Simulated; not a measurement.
The numbers below are computed, except where a source is named.
Species: Cf I. Configuration: [Rn] 5f9 7s1.5 7p1.5 (fractional occupations, a model configuration).

Code: a radial shooting solver on a logarithmic mesh with Libxc functionals. Model: Dirac Kohn-Sham, PBE, spin-unpolarised, spherical densities, finite nucleus; open shells fill j = l - 1/2 first; Fermi nuclear charge, rms radius 5.84 fm (estimated from 0.836 A^(1/3) + 0.57 fm).

Energy parts (hartree):
| part | energy |
|---|---|
| total | -33075.4328 |
| kinetic | 41982.2653 |
| electron-nucleus | -86722.8084 |
| Hartree | 12204.0049 |
| exchange-correlation | -538.8946 |

Orbitals (lengths in bohr, moments of r in powers of bohr; r(90%) holds 90 % of the orbital's charge):
orbital  occ.  eigenvalue (hartree)  r(90%)      <r>      <r^2>   <1/r>  small-component weight
1s1/2       2             -4965.340  0.0231  0.01240  0.0002182   137.7                1.48e-01
2s1/2       2             -950.5465  0.0814  0.05117   0.003177   35.37                3.53e-02
2p1/2       2             -919.9254  0.0700  0.04100   0.002152   35.41                3.55e-02
2p3/2       4             -726.4131  0.0848  0.05209   0.003309   24.53                2.92e-02
3s1/2       2             -244.9015   0.198   0.1336    0.02061   12.77                1.22e-02
3p1/2       2             -230.6197   0.190   0.1250    0.01836   12.70                1.22e-02
3p3/2       4             -185.2980   0.217   0.1448    0.02440   9.809                1.03e-02
3d3/2       4             -162.6890   0.193   0.1244    0.01816   9.713                1.02e-02
3d5/2       6             -153.8467   0.201   0.1301    0.01974   9.171                9.79e-03
4s1/2       2             -64.80868   0.414   0.2887    0.09428   5.481                4.55e-03
4p1/2       2             -58.18447   0.414   0.2858    0.09317   5.376                4.45e-03
4p3/2       4             -45.99583   0.467   0.3240     0.1192   4.387                3.73e-03
4d3/2       4             -35.48411   0.471   0.3182     0.1167   4.213                3.52e-03
4d5/2       6             -33.29621   0.486   0.3293     0.1247   4.022                3.35e-03
4f5/2       6             -19.44907   0.482   0.3131     0.1142   3.778                3.01e-03
4f7/2       8             -18.84946   0.489   0.3185     0.1179   3.707                2.94e-03
5s1/2       2             -14.95113   0.832   0.5901     0.3895   2.477                1.55e-03
5p1/2       2             -12.24618   0.865   0.6089     0.4165   2.367                1.45e-03
5p3/2       4              -9.14874   0.979   0.6892     0.5333   1.991                1.19e-03
5d3/2       4              -5.17520    1.10   0.7570     0.6508   1.772                9.75e-04
5d5/2       6              -4.71375    1.14   0.7846     0.6992   1.697                9.17e-04
6s1/2       2              -2.28259    1.84    1.294      1.871   1.040                3.81e-04
6p1/2       2              -1.47301    2.07    1.436      2.320  0.9257                3.07e-04
6p3/2       4              -0.97300    2.45    1.693      3.232  0.7632                2.20e-04
5f5/2       6              -0.42400    1.80    1.127      1.552   1.185                4.81e-04
5f7/2       3              -0.36109    1.87    1.164      1.665   1.150                4.57e-04
7s1/2     1.5              -0.22014    5.21    3.568      14.37  0.3522                4.66e-05
7p1/2     1.5              -0.09550    6.90    4.623      24.43  0.2693                2.60e-05
7p3/2       0              -0.06189    8.30    5.547      35.23  0.2233                1.81e-05

The highest occupied level is 7p1/2 at -2.599 eV. Summed over all electrons, <r^2> = 108.5 bohr^2, which gives a Langevin (diamagnetic) susceptibility term of -85.9 x 10^-6 cm^3/mol.

Time and hardware: the calculation behind this needed 0.2 s of wall time on one thread (processor not recorded).
